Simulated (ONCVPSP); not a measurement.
**LDA (Perdew-Wang 92) ONCV dataset for aluminium, scalar-relativistic all-electron reference.**

The input file (ONCVPSP 4.0.1):

```
# ATOM AND REFERENCE CONFIGURATION
# atsym  z   nc   nv     iexc    psfile
  Al 13.00    1    4  -001012      upf
#
#   n    l    f
    1    0    2.00
    2    0    2.00
    2    1    6.00
    3    0    2.00
    3    1    1.00
#
# PSEUDOPOTENTIAL AND OPTIMIZATION
# lmax
    1
#
#   l,   rc,      ep,       ncon, nbas, qcut
    0    1.00    0.00    4    9   10.10
    1    1.05    0.00    3    8   14.50
#
# LOCAL POTENTIAL
# lloc, lpopt,  rc(5),   dvloc0
    4    5    0.85    6.00
#
# VANDERBILT-KLEINMAN-BYLANDER PROJECTORs
# l, nproj, debl
    0    2    2.50
    1    2    3.10
#
# MODEL CORE CHARGE
# icmod, fcfact, rcfact
    3    5.75    1.35
#
# LOG DERIVATIVE ANALYSIS
# epsh1, epsh2, depsh
   -5.00    5.00    0.04
#
# OUTPUT GRID
# rlmax, drl
    6.00    0.01
#
# TEST CONFIGURATIONS
# ncnf
    4
# nvcnf
#   n    l    f
    4
    2    0    2.00
    2    1    6.00
    3    0    2.00
    3    1    0.00
#
    4
    2    0    2.00
    2    1    6.00
    3    0    1.00
    3    1    0.00
#
    4
    2    0    2.00
    2    1    6.00
    3    0    0.00
    3    1    0.00
#
    4
    2    0    2.00
    2    1    5.00
    3    0    2.00
    3    1    1.00
#
```

Command:

```bash
oncvpsp.x < Al.dat > Al.out
```

Output (shortened: citation, most of the input echo, consistency checks and plot data are left out):

```
ONCVPSP  (Optimized Norm-Conservinng Vanderbilt PSeudopotential)
scalar-relativistic version 4.0.1

#   n    l    f        energy (Ha)
    1    0    2.00    -5.5281940E+01
    2    0    2.00    -3.9508576E+00
    2    1    6.00    -2.5622893E+00
    3    0    2.00    -2.8775247E-01
    3    1    1.00    -1.0230788E-01

Reference configufation results
  iterations    24
  all-electron total energy (Ha)   -2.41766020D+02

Begin loop to  construct optimized pseudo wave functions
and semi-local pseudopoentials for all angular momenta

Calculating optimized projector #   1

 for l=   0

    Fraction of norm inside rc  0.903111
    Optimizing pswf for qcut=  10.10 a_B^-1,  ecut=  51.00 Ha
    Residual kinetic energy error=  7.41D-06 Ha

    Energy error per electron        Cutoff
         Ha          eV             Ha
         0.01000     0.27211       19.03
         0.00100     0.02721       24.73
         0.00010     0.00272       29.74
         0.00001     0.00027       48.36

Calculating optimized projector #   2

 for l=   0

    Fraction of norm inside rc  0.034314
    Optimizing pswf for qcut=  10.10 a_B^-1,  ecut=  51.00 Ha
    Residual kinetic energy error=  6.90D-06 Ha

    Energy error per electron        Cutoff
         Ha          eV             Ha
         0.01000     0.27211       13.17
         0.00100     0.02721       19.14
         0.00010     0.00272       25.33
         0.00001     0.00027       48.59

Calculating optimized projector #   1

 for l=   1

    Fraction of norm inside rc  0.910010
    Optimizing pswf for qcut=  14.48 a_B^-1,  ecut= 104.86 Ha
    Residual kinetic energy error=  3.19D-07 Ha

    Energy error per electron        Cutoff
         Ha          eV             Ha
         0.01000     0.27211       61.89
         0.00100     0.02721       74.53
         0.00010     0.00272       84.96
         0.00001     0.00027       93.53

Calculating optimized projector #   2

 for l=   1

    Fraction of norm inside rc  0.020067
    Optimizing pswf for qcut=  14.48 a_B^-1,  ecut= 104.86 Ha
    Residual kinetic energy error=  6.57D-08 Ha

    Energy error per electron        Cutoff
         Ha          eV             Ha
         0.01000     0.27211       42.97
         0.00100     0.02721       61.10
         0.00010     0.00272       75.18
         0.00001     0.00027       86.53

Construct Vanderbilt / Kleinmman-Bylander projectors

B matrix Hermiticity error, ll=   0
   1   2    3.0132E-04

  Orthonormal projector coefficients -3.3365E+00  1.6645E+00

B matrix Hermiticity error, ll=   1
   1   2    1.3220E-04

  Orthonormal projector coefficients -1.6936E+01 -5.0699E+00

Model core correction analysis
  based on d2Exc/dn_idn_j

d2excae - all-electron derivatives

   -7.368352D-02   -6.815076D-02   -4.609400D-03   -2.098320D-03
   -6.815142D-02   -7.259441D-02   -5.069419D-03   -2.648472D-03
   -4.609324D-03   -5.069166D-03   -3.505743D-02   -2.673435D-02
   -2.098390D-03   -2.648536D-03   -2.673433D-02   -2.768781D-02

d2excps - pseudofunction derivatives with no core correction

   -7.673761D-02   -7.298122D-02   -5.052602D-03   -2.428404D-03
   -7.298154D-02   -7.419232D-02   -5.224963D-03   -2.671843D-03
   -5.052684D-03   -5.224727D-03   -3.509534D-02   -2.674939D-02
   -2.428514D-03   -2.671922D-03   -2.674937D-02   -2.768823D-02

rms 2nd derivative error    1.923644E-03

rmatch, rhocmatch    0.2119   78.4555

Teter function model core charge with specified parameters

d2excps - pseudofunction derivatives with core correction

   -7.026802D-02   -7.014271D-02   -4.583746D-03   -2.308989D-03
   -7.014241D-02   -7.254026D-02   -5.023434D-03   -2.603548D-03
   -4.583635D-03   -5.023177D-03   -3.506130D-02   -2.674090D-02
   -2.309060D-03   -2.603618D-03   -2.674088D-02   -2.768540D-02

rms 2nd derivative error    1.109586E-03

Pseudoatom total energy  -79.727715

Diagnostic tests using Vanderbilt-Kleinman-Bylander pseudopotentials
  1 or more projectors used as specified by nproj input data

   l    rcore       rmatch      e in        delta e   norm test  slope test

   0   1.0036768   1.0341506  -3.9508576   0.0000056   1.0001611   1.0001606
   0   1.0036768   1.0341506  -0.2877525   0.0000085   1.0000586   1.0000498

   1   1.0528772   1.0848448  -2.5622893  -0.0000155   1.0001354   1.0001477
   1   1.0528772   1.0848448  -0.1023079   0.0000052   1.0000642   1.0000643

 Testing for bound ghosts
   n   l    E NL Schr. Eq   E Basis Diag.   E Cutoff

   1   0       -3.950852       -3.950804    346.97
   2   0       -0.287744        0.058982    346.97

   2   1       -2.562305       -2.562155    273.61
   3   1       -0.102303        0.327443    273.61

 Testing for highly-localized positive-energy ghosts
       l    <radius>/rc     E Basis Diag.   E Cutoff

Test configuration 0

   n   l     f        eae           eps        diff
   1   0  2.0000  -55.28193956
   2   0  2.0000   -3.95085762   -3.95085203    5.60D-06
   2   1  6.0000   -2.56228932   -2.56230484   -1.55D-05
   3   0  2.0000   -0.28775247   -0.28774397    8.50D-06
   3   1  1.0000   -0.10230788   -0.10230266    5.23D-06

    Total energies and differences
      AE_ref= -2.41766020D+02  AE_tst= -2.41766020D+02  dif=  0.00D+00
      PS_ref= -7.97277155D+01  PS_tst= -7.97277155D+01  dif=  7.96D-13
      PSP excitation error= -7.96D-13

Test configuration 1

   n   l     f        eae           eps        diff
   1   0  2.0000  -55.59509056
   2   0  2.0000   -4.25826699   -4.25807935    1.88D-04
   2   1  6.0000   -2.87010140   -2.86939464    7.07D-04
   3   0  2.0000   -0.54817653   -0.54815636    2.02D-05

    Total energies and differences
      AE_ref= -2.41766020D+02  AE_tst= -2.41551372D+02  dif=  2.15D-01
      PS_ref= -7.97277155D+01  PS_tst= -7.95130768D+01  dif=  2.15D-01
      PSP excitation error=  9.25D-06

Test configuration 2

   n   l     f        eae           eps        diff
   1   0  2.0000  -56.06049498
   2   0  2.0000   -4.70961759   -4.71063656   -1.02D-03
   2   1  6.0000   -3.32137754   -3.32092926    4.48D-04
   3   0  1.0000   -0.87938017   -0.87943233   -5.22D-05

    Total energies and differences
      AE_ref= -2.41766020D+02  AE_tst= -2.40839522D+02  dif=  9.26D-01
      PS_ref= -7.97277155D+01  PS_tst= -7.88011981D+01  dif=  9.27D-01
      PSP excitation error= -1.91D-05

Test configuration 3

psatom: WARNING lschvkbb convergence error n,l,iter=   3   1   4
ea(ii),et,emin,emax -1.103799E-01 -1.214179E-01 -1.214179E-01 -1.214179E-01
run_config: WARNING for fully non-local PS atom, stg. 1
 WARNING no output for configuration 4

Test configuration 4

   n   l     f        eae           eps        diff
   1   0  2.0000  -56.58319541
   2   0  2.0000   -4.91804622   -4.91819242   -1.46D-04
   2   1  5.0000   -3.55830357   -3.52667195    3.16D-02
   3   0  2.0000   -0.67153918   -0.67192705   -3.88D-04
   3   1  1.0000   -0.42698737   -0.42571636    1.27D-03

    Total energies and differences
      AE_ref= -2.41766020D+02  AE_tst= -2.38719960D+02  dif=  3.05D+00
      PS_ref= -7.97277155D+01  PS_tst= -7.66955645D+01  dif=  3.03D+00
      PSP excitation error=  1.39D-02
```

The run took about 2.5 s on one core of a shared server CPU.
